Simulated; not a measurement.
C3H4Si, SMILES `C1=C[SiH]=C1` (charge 0, multiplicity 3).

Z-matrix (Å, degrees):
```
C
H 1 1.0894
C 1 1.4028 2 126.14
H 3 1.0785 1 127.58 2 1.73
C 1 1.4028 2 126.14 3 -178.72
H 5 1.0785 1 127.58 2 -1.73
Si 5 1.8767 6 143.39 1 178.00
H 7 1.4964 5 118.33 6 67.09
```
Charge 0, spin multiplicity 3.

Q: Give the natural occupations of the active orbitals, the CASSCF energy and the corrected energy for frozen-core SC-NEVPT2@CASSCF(6e,6o)/cc-pVTZ // B3LYP-D3(BJ)/def2-TZVP.

A: 
The natural occupations comes out as 1.98, 1.92, 1.00, 1.00, 0.08, 0.02, the CASSCF energy is -404.8407 Ha and the corrected energy is -405.3490 Ha.
